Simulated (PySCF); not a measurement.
Level of theory: PBE-D3(BJ)/def2-TZVP // PBE0-D3(BJ)/def2-SVP (PySCF). Gas-phase values, no solvent. 

Reference species (SMILES): `B1C=Cc2ccccc21` (neutral, multiplicity 1).

```yaml
LUMO: -3.52 eV
HOMO: -5.63 eV
```

Changed species: `F[Si]1(F)C=Cc2ccccc21` (E = [Si](F)(F); the reference has E = [BH]).

**Question.** What does the change do to the LUMO and HOMO?

**Answer.** the LUMO rises by 0.66 eV, to -2.86 eV; the HOMO drops by 0.45 eV, to -6.08 eV.
